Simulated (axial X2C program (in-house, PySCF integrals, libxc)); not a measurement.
# What spin–orbit coupling does to LiMt

Calculated with an axial X2C code built on PySCF integrals. Spin-free means the one-electron spin-free X2C Hamiltonian; two-component (2c) means X2C with spin–orbit coupling and atomic mean-field two-electron Coulomb and Gaunt terms, so the difference of the two also holds small scalar two-electron terms. Basis: Mt dyall-v2z [12s14p11d8f], Li dyall-v2z [6s6p] (cores contracted in-house); Gaussian nuclei, density fitting, unrestricted open shells. Masses: Mt 278 u (mass number), Li 7.016 u.

Spin-free state: M_S = 1, Λ = 0 (beyond evenly filled blocks: δ+α, δ-α); fragments Mt + Li.

```
level  Re (Å)  ωe (cm⁻¹)  De (eV)  μ (D)
 PBE0   2.288      522.7    1.682   5.06
PBE50   2.279      531.1    1.321   5.15
 BP86   2.309      505.2    2.105   5.09
```

Dipoles are positive if Li is the positive end.

Two-component determinant lowest at the distance of the search:

Ω = 4 (⟨Sz⟩ = 0.90, ⟨Lz⟩ = 3.10 at PBE0); fragments Mt + Li.

| level | Re (Å) | ωe (cm⁻¹) | De (eV) | μ (D) |
| --- | --- | --- | --- | --- |
| PBE0 | 2.361 | 473.4 | 1.307 | 5.64 |
| PBE50 | 2.357 | 473.2 | 1.051 | 5.77 |
| BP86 | 2.382 | 456.9 | 1.633 | 5.62 |

(1) From the two tables, how do the constants change at the PBE0 level (2c against spin-free)?

Occupations by symmetry block were frozen at the best pattern of an incomplete PBE0 search. De is counted from the lowest determinant-based energies of the atoms at the same level, without counterpoise correction. Density functionals use the spin component along the axis (collinear). PBE0 can misorder states that lie within some tenths of an eV, so this need not be the ground state of the molecule. The nearest other spin-free determinant of the search, M_S = 1, Λ = 2, lies 0.10 eV up at the distance of the search. Without a current term, density functionals place determinants with orbital angular momentum somewhat too high. With several unpaired electrons one determinant need not be a pure state. A state of lower Ω lies just above, and one determinant can place such states too high, so the state shown need not be the lowest. The search has Ω = 3 only 0.08 eV up. At some level and bond length an empty orbital lies below a filled one. The stretched end of a curve changes character and is left out.

Answers

(1) At the PBE0 level Re rises by 0.073 Å and ωe drops by 49.3 cm⁻¹; De changes by -0.375 eV. The two determinants differ in configuration, so these shifts compare two states and are not the spin–orbit effect on one state.

Run times: 6 timed runs behind this (inputs of 2 atoms) needed 4.5 to 22 s of wall time each (median 11 s), on one thread (processor not recorded).
